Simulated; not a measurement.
Polarisability of the radium ion Ra8+, [Hg], at imaginary frequency. Calculated with a radial shooting solver on a logarithmic mesh with Libxc functionals: scalar-relativistic Kohn-Sham, LB94 model potential, spin-unpolarised, spherical densities, finite nucleus; Fermi nuclear charge, rms radius 5.7211 fm. Response by self-consistent Sternheimer equations with the Hartree and adiabatic LDA kernel, the relativistic mass of each level held fixed and spin-orbit coupling left out.

w (hartree)  alpha1(iw) (bohr^3)  alpha2(iw) (bohr^5)
0.00266                    3.040                3.946
0.0143                     3.040                3.945
0.0360                     3.038                3.944
0.0697                     3.031                3.941
0.118                      3.013                3.934
0.186                      2.975                3.917
0.280                      2.899                3.881
0.413                      2.756                3.808
0.605                      2.515                3.665
0.892                      2.158                3.392
1.35                       1.712                2.909
2.12                       1.234                2.181
3.59                      0.7538                1.333
6.94                      0.3307               0.5882
17.5                     0.08586               0.1331

Static values: alpha1 = 3.040 bohr^3 (0.4505 angstrom^3; uncoupled 5.361), alpha2 = 3.946 bohr^5, alpha3 = 13.29 bohr^7. C6 = 11.91, C8 = 92.19, triple-dipole C9 = 24.23 atomic units. One-pole (London) frequency 4 C6 / (3 alpha1^2) = 1.718 hartree, against 4.857 for minus the highest occupied eigenvalue.

The calculation behind this took 0.94 s on one thread (processor not recorded).
